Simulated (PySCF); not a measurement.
Structure problem from calculated spectra and properties.

Formula: C4H12NOPSi.

| Item | Value |
| --- | --- |
| Polarisability | 113.3 au [CAM-B3LYP/def2-SVPD] |
| 1H NMR | chemical shifts (computed TMS as zero) by class: 6.35 (1 H), 6.13 (1 H), 6.06 (1 H), 4.41 (1 H), 4.29 (3 H), 3.08 (1 H), 2.98 (1 H), 1.36 (3 H) ppm [GIAO HF/pcSseg-1] |
| UV, strongest line | among the 10 lowest singlet transitions: S7 at 7.29 eV (170 nm, f = 0.229) [TDDFT CAM-B3LYP/def2-SVPD] |
| Dipole | 5.05 D [CAM-B3LYP/def2-SVPD] |
| 13C NMR | chemical shifts (computed TMS as zero) by class: 142.7 (1 C), 139.2 (1 C), 52.9 (1 C), 9.7 (1 C) ppm [GIAO HF/pcSseg-1] |
| Rotational structure | rotational constants A, B, C: 1.446, 1.191, 0.819 GHz [PBE0-D3(BJ)/def2-SVP] |

The electronic properties come from PySCF, for the isolated species, density fitting. Levels stand in brackets. One conformer (not necessarily the lowest) at the PBE0-D3(BJ)/def2-SVP geometry, without solvent, vibrations or thermal averaging. NMR classes are plain means over equivalent atoms (diastereotopic ones count apart unless rotation or inversion swaps them), as if these changed places fast.

Task: Give a SMILES that accounts for the data.

Result: Numbering: `[CH2:1]=[CH:2][P@@:3]([CH3:4])([CH2:5][OH:6])=[N:7][SiH3:8]`. 4 carbons fall into 4 classes; from least to most shielded: terminal =CH2 carbon [C1] (142.7 ppm), alkene CH carbon [C2] (139.2 ppm), carbinol carbon (C–OH) [C5] (52.9 ppm), sp3 carbon bound to phosphorus [C4] (9.7 ppm). Hydrogen classes from least to most shielded: 1 H on a terminal =CH2 carbon, C1 (6.35 ppm), 1 H on an alkene CH carbon, C2 (6.13 ppm), 1 H on a terminal =CH2 carbon, C1 (6.06 ppm), 1 H on an alcohol oxygen, O6 (4.41 ppm), 3 H on an SiH3 silicon, Si8 (4.29 ppm), 1 H on a carbinol carbon (C–OH), C5 (3.08 ppm), 1 H on a carbinol carbon (C–OH), C5 (2.98 ppm), 3 H on an sp3 carbon bound to phosphorus, C4 (1.36 ppm, a mean of values up to 0.8 ppm apart in this geometry). The optimised geometry has point group C1 and is an asymmetric top. Structure: `C=C[P@@](C)(CO)=N[SiH3]`. The assignments are read from this structure; whether some other isomer fits the data as well wasn't checked. The mirror image fits equally.

The values belong to the conformer `[CH2:1]=[CH:2][P@@:3]([CH3:4])([CH2:5][OH:6])=[N:7][SiH3:8]`: C1–C2–P3–C4 0°, C2–P3–C5–O6 162°, H–O6–C5–P3 -35°.

Wall times with 20 atoms in the input: HF/pcSseg-1 NMR shielding, 14 s; PBE0-D3(BJ)/def2-SVP geometry optimisation, 1.8 min; TDDFT CAM-B3LYP/def2-SVPD, 4.8 min. They ran on one thread of Intel Xeon 6975P-C. Each time covers all that its run computed. The hosts were shared with other jobs.
